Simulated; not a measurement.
A set of 12 reactions (hydrogenolysis), with CCSD(T)/CBS values in kJ/mol:

```json
{"reaction": "`[F][GaH][F]` + H₂ → `[F][GaH2]` + H–F", "ΔE": "67.2"}
{"reaction": "`N[C](=O)[SnH3]` + H₂ → `O=[CH][SnH3]` + NH₃", "ΔE": "23.7"}
{"reaction": "`CCCCCl` + H₂ → `CCCl` + `CC`", "ΔE": "-57.2"}
{"reaction": "`CCNCN` + H₂ → `CNCN` + CH₄", "ΔE": "-65.2"}
{"reaction": "`CC(=N)O` + H₂ → `CC=N` + H₂O", "ΔE": "-23.5"}
{"reaction": "`S[SiH](S)Cl` + H₂ → `S[SiH2]Cl` + H₂S", "ΔE": "41.1"}
{"reaction": "`CC(F)=C(F)F` + H₂ → `C/C(F)=C\\F` + H–F", "ΔE": "-103.0"}
{"reaction": "`N#[C][Ge]([F])([Cl])[Cl]` + H₂ → `N#[C][GeH]([F])[Cl]` + HCl", "ΔE": "40.5"}
{"reaction": "`O=C=NB(F)Cl` + H₂ → `O=C=NBF` + HCl", "ΔE": "57.4"}
{"reaction": "`CCCCCC(C#N)C#N` + H₂ → `N#CCC#N` + `CCCCC`", "ΔE": "-44.2"}
{"reaction": "`[CH3][SnH2][N]=C=O` + H₂ → `O=C=[N][SnH3]` + CH₄", "ΔE": "-28.3"}
{"reaction": "`C[CH2][In]([F])[Cl]` + H₂ → `[F][InH][Cl]` + `CC`", "ΔE": "-30.8"}
```

Computed with an electronic-structure code on PBE0-D4/def2-TZVP structures; ΔE is electronic, products minus reactants. CBS: MP2 limit from def2 TZ/QZ plus the TZ coupled-cluster correction, frozen cores. This one scheme is used for every species. DFT in def2-TZVPP. B3LYP here is the variant with VWN-RPA as its local correlation; programs differ in this. def2 core potentials past Kr. For Ga, Ge, In, Sn outer-core shells are correlated without core-valence functions, which leaves a few kJ/mol of doubt a bond. Scalar relativity is left out up to krypton. One conformer a species, not always the lowest.

(1) Give the mean, mean absolute and largest difference (level minus CCSD(T)/CBS, kJ/mol) for: PBE-D4, r2SCAN-D4, PBE0-D4, B3LYP-D4, ωB97M-V, PBE, r2SCAN, B3LYP, HF/def2-TZVPP, MP2/def2-TZVPP, HF/def2-QZVPP, MP2/def2-QZVPP, HF/CBS(def2), CCSD/CBS(def2). (Best estimate.)

The largest T1 diagnostic in the set is 0.016, for `O=C=NBF` (customary mark 0.02).

CCSD(T)/CBS is a level of theory with its own doubt, and the functionals carry their triple-zeta basis error, so these figures describe this set and don't rank the functionals.

Results:

(1) Computed: 
```tsv
level	mean	mean absolute	largest
PBE-D4	5.1	7.5	21.0
r2SCAN-D4	5.9	9.7	22.4
PBE0-D4	0.9	6.7	13.6
B3LYP-D4	0.4	6.7	13.9
ωB97M-V	0.8	5.6	14.1
PBE	0.0	8.5	19.9
r2SCAN	4.4	10.1	22.1
B3LYP	-7.7	11.5	-23.8
HF/def2-TZVPP	-18.3	18.6	-39.1
MP2/def2-TZVPP	5.4	5.4	8.9
HF/def2-QZVPP	-18.3	19.0	-39.2
MP2/def2-QZVPP	5.8	6.2	8.9
HF/CBS(def2)	-18.3	19.0	-39.2
CCSD/CBS(def2)	-4.8	4.8	-6.5
```

Wall-clock times of runs on species here (2 to 22 atoms): PBE-D4/def2-TZVPP single point (33 runs), 0.1 to 6.5 s each on 2 to 4 threads, plus one NVIDIA H100 GPU for 2 of the runs; B3LYP-D4/def2-TZVPP single point (33 runs), 0.1 to 8.5 s each on 2 to 4 threads, plus one NVIDIA H100 GPU for 2 of the runs; MP2/def2-QZVPP single point (22 runs), 3.3 to 34 s each on 2 to 4 threads, plus one NVIDIA H100 GPU for 3 of the runs; PBE0-D4/def2-TZVP vibrational analysis (29 runs), 0.15 s to 3.2 min each on 2 to 4 threads, plus one NVIDIA H100 GPU for one of the runs. They ran on various AMD EPYC, Arm Neoverse and Intel Xeon processors (where recorded). Some hosts and some GPUs were shared with other jobs. The program was a development build.
